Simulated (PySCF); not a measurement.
Field gradients from PBE0/pcSseg-1 densities (PySCF, non-relativistic) at GFN2-xTB geometries, isolated species, one conformer each; χzz is the principal value of largest magnitude, with Q(14N) = 0.02044 b, Q(17O) = −0.0256 b. GFN2-xTB bond lengths can be off by several hundredths of an ångström, more for odd bonds, and the gradients follow them. These gradients aren't converged with respect to the basis.

(1) These 14N couplings (χzz in MHz, η) are listed in rising order: (-5.513, 0.43); (-5.001, 0.49); (-4.616, 0.01); (-4.272, 0.14); (-1.951, 0.76). Assign them to: the imine nitrogen of `[H]/N=C\C(=C)C#C[SiH2]C`; the silicon-bound nitrogen of `C[Si@H](O[SiH3])N1CCCC1`; the nitrile nitrogen of `N#CC[C@@H]1C=CC[SiH2]1`; the pyrrole-type nitrogen of `C=C[SiH2]n1cccc1`; the nitrile nitrogen of `N#CCO[S@@](=O)[O-]`.

(2) These 17O couplings (χzz in MHz, η) are listed in rising order: (-7.011, 0.70); (-6.506, 0.01); (9.134, 0.11); (11.65, 0.68). Assign them to: O6 (oxygen bonded to S) in `[N:1]#[C:2][CH2:3][O:4][S@@:5](=[O:6])[O-:7]`; the siloxane oxygen of `C[Si@H](O[SiH3])N1CCCC1`; the amide oxygen of `CNC(=O)[C@@H]([SiH3])C[SiH2]C`; the carbonyl oxygen of `C#C[C@@H]1C(=O)[SiH2][C@@]1(C)C#N`.

## Answers

(1) -5.513 MHz, η 0.43: the silicon-bound nitrogen of `C[Si@H](O[SiH3])N1CCCC1`; -5.001 MHz, η 0.49: the imine nitrogen of `[H]/N=C\C(=C)C#C[SiH2]C`; -4.616 MHz, η 0.01: the nitrile nitrogen of `N#CC[C@@H]1C=CC[SiH2]1`; -4.272 MHz, η 0.14: the nitrile nitrogen of `N#CCO[S@@](=O)[O-]`; -1.951 MHz, η 0.76: the pyrrole-type nitrogen of `C=C[SiH2]n1cccc1`.

(2) -7.011 MHz, η 0.70: O6 (oxygen bonded to S) in `[N:1]#[C:2][CH2:3][O:4][S@@:5](=[O:6])[O-:7]`; -6.506 MHz, η 0.01: the siloxane oxygen of `C[Si@H](O[SiH3])N1CCCC1`; 9.134 MHz, η 0.11: the amide oxygen of `CNC(=O)[C@@H]([SiH3])C[SiH2]C`; 11.65 MHz, η 0.68: the carbonyl oxygen of `C#C[C@@H]1C(=O)[SiH2][C@@]1(C)C#N`.

All sites together:

```
nucleus                                                                     site  Vzz (au)     η  χzz (MHz)
    14N                            the imine nitrogen of [H]/N=C\C(=C)C#C[SiH2]C    -1.041  0.49     -5.001
    14N                    the silicon-bound nitrogen of C[Si@H](O[SiH3])N1CCCC1    -1.148  0.43     -5.513
    14N                           the nitrile nitrogen of N#CC[C@@H]1C=CC[SiH2]1    -0.961  0.01     -4.616
    14N                            the pyrrole-type nitrogen of C=C[SiH2]n1cccc1    -0.406  0.76     -1.951
    14N                               the nitrile nitrogen of N#CCO[S@@](=O)[O-]    -0.889  0.14     -4.272
    17O  O6 (oxygen bonded to S) in [N:1]#[C:2][CH2:3][O:4][S@@:5](=[O:6])[O-:7]     1.166  0.70     -7.011
    17O                           the siloxane oxygen of C[Si@H](O[SiH3])N1CCCC1     1.082  0.01     -6.506
    17O                        the amide oxygen of CNC(=O)[C@@H]([SiH3])C[SiH2]C    -1.519  0.11      9.134
    17O                 the carbonyl oxygen of C#C[C@@H]1C(=O)[SiH2][C@@]1(C)C#N    -1.937  0.68      11.65
```

Time and hardware: 7 timed runs behind this (PBE0/pcSseg-1 NMR shielding; inputs of 9 to 24 atoms) needed 12 s to 2.1 min of wall time each (median 90 s), on one thread of various Arm Neoverse and Intel Xeon processors (where recorded). Some hosts were shared with other jobs.
